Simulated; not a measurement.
`[BH2][AlH][O][SiH3]` + `N=CF` → `F/C=N/[SiH3]` + `[BH2][AlH][OH]` at 400 K and 1 bar (ligand exchange at the Si–O bond).

Computed with an electronic-structure code on PBE0-D4/def2-TZVP structures; ΔE is electronic, products minus reactants. CCSD(T)/CBS is the MP2 limit (def2-TZVPP, def2-QZVPP) plus CCSD(T) − MP2 in def2-TZVPP, frozen cores. This one scheme is used for every species. One conformer a species, not always the lowest.

```json
{"species": "`[BH2][AlH][O][SiH3]`", "CCSD(T)/CBS energy (Eh)": "-634.71196", "H − E (kJ/mol)": "182.5", "S (J/(mol·K))": "422.6"}
{"species": "`N=CF`", "CCSD(T)/CBS energy (Eh)": "-193.72220", "H − E (kJ/mol)": "103.2", "S (J/(mol·K))": "262.4"}
{"species": "`F/C=N/[SiH3]`", "CCSD(T)/CBS energy (Eh)": "-484.01982", "H − E (kJ/mol)": "152.8", "S (J/(mol·K))": "330.7"}
{"species": "`[BH2][AlH][OH]`", "CCSD(T)/CBS energy (Eh)": "-344.39123", "H − E (kJ/mol)": "130.3", "S (J/(mol·K))": "325.1"}
```

H − E and S are ideal-gas, rigid-rotor, harmonic terms from PBE0-D4/def2-TZVP, for one conformer and one mirror image of each species. 1 Eh = 2625.50 kJ/mol, R = 8.31446 J/(mol·K).

Question: By hand: ΔE, ΔH, ΔS and ΔG.

Answer: ΔE = (-484.01982) + (-344.39123) − (-634.71196) − (-193.72220) = 0.02311 Eh = 60.7 kJ/mol. Δ(H − E) = 152.8 + 130.3 − 182.5 − 103.2 = -2.6, so ΔH = 58.1 kJ/mol. ΔS = 330.7 + 325.1 − 422.6 − 262.4 = -29.2 J/(mol·K). ΔG = 58.1 − 400 × (-29.2)/1000 = 69.8 kJ/mol.

Question: By hand: the equilibrium constant, and the temperature at which ΔG would vanish if ΔH and ΔS stayed fixed.

Answer: log₁₀ K = −ΔG/(RT ln 10) = -9.1. ΔH and −TΔS have one sign here, so there is no such temperature.

ΔH outweighs TΔS. A doubt of 5 kJ/mol in ΔE shifts log₁₀ K by 0.7 here. Other conformers and mirror images would add mixing entropy, several J/(mol·K) or more a flexible species. Modes under 60 cm⁻¹, often nearly free rotors, make the harmonic entropy too high. These are equilibria of isolated gas molecules and say nothing of rates. Largest T1 diagnostic: 0.014 (customary marks: 0.02 for closed shells, 0.045 for open ones).

Wall-clock times of runs on species here (5 to 10 atoms): PBE0-D4/def2-TZVPP single point (4 runs), 0.75 to 3.2 s each; MP2/def2-QZVPP single point (3 runs), 9 to 21 s each; PBE0-D4/def2-TZVP relaxation (4 runs), 7 to 21 s each; CCSD(T)/def2-TZVPP single point (4 runs), 5.5 to 81 s each; PBE0-D4/def2-TZVP vibrational analysis (4 runs), 18 s to 2.2 min each; CCSD(T)/def2-QZVPP single point, 5.7 min. They ran on 2 threads of various AMD EPYC and Arm Neoverse processors. The hosts were shared with other jobs. The program was a development build.
